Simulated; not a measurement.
Start from `NCc1ccccc1` and change one atom or group to get `Brc1ccccc1`.

PBE0-D4/def2-TZVP geometries, multiplicity 1. Each molecule was computed in one conformer, which needn't be the lowest.

Scalar relativity is left out up to krypton.

```
                                      property  `NCc1ccccc1`
            LUMO energy (PBE0/def2-TZVPP) / eV         -0.28
            HOMO energy (PBE0/def2-TZVPP) / eV         -6.75
         LUMO energy (ωB97M-V/def2-TZVPP) / eV          1.71
          HOMO–LUMO gap (PBE0/def2-TZVPP) / eV          6.48
size of the dipole moment (PBE/def2-TZVPP) / D          1.09
           HOMO energy (B3LYP/def2-TZVPP) / eV         -6.53
```

(1) Give the same properties after the change, and the shifts. (Best estimate.)

Answers

(1) The calculation gave: 
```json
{"property": "LUMO energy (PBE0/def2-TZVPP) / eV", "`Brc1ccccc1`": "-0.59", "shift": "-0.31"}
{"property": "HOMO energy (PBE0/def2-TZVPP) / eV", "`Brc1ccccc1`": "-7.08", "shift": "-0.33"}
{"property": "LUMO energy (ωB97M-V/def2-TZVPP) / eV", "`Brc1ccccc1`": "1.44", "shift": "-0.27"}
{"property": "HOMO–LUMO gap (PBE0/def2-TZVPP) / eV", "`Brc1ccccc1`": "6.49", "shift": "0.01"}
{"property": "size of the dipole moment (PBE/def2-TZVPP) / D", "`Brc1ccccc1`": "1.67", "shift": "0.58"}
{"property": "HOMO energy (B3LYP/def2-TZVPP) / eV", "`Brc1ccccc1`": "-6.86", "shift": "-0.33"}
```

Dipoles are sizes alone; their direction can turn.

B3LYP here is the variant with VWN-RPA as its local correlation; programs differ in this.

Spin–orbit coupling is left out; it splits and shifts lone-pair levels of the heavy atoms by tenths of an eV.

Positive LUMOs are unbound, so they and the gaps depend on the basis.

Wall times of runs on species here (12 to 17 atoms): PBE0-D4/def2-TZVPP single point (2 runs), 1.8 to 4.2 s each; B97M-V/def2-TZVPP single point (2 runs), 2.4 to 9.5 s each; wB97M-V/def2-TZVPP single point (2 runs), 6 to 15 s each; PBE0-D4/def2-TZVP relaxation (2 runs), 8.1 to 33 s each; PBE0-D4/def2-TZVP vibrational analysis, 2.3 min. They ran on one NVIDIA H100 GPU, with 2 threads of AMD EPYC 7R13. The hosts and some GPUs were shared, and the program was a development build.
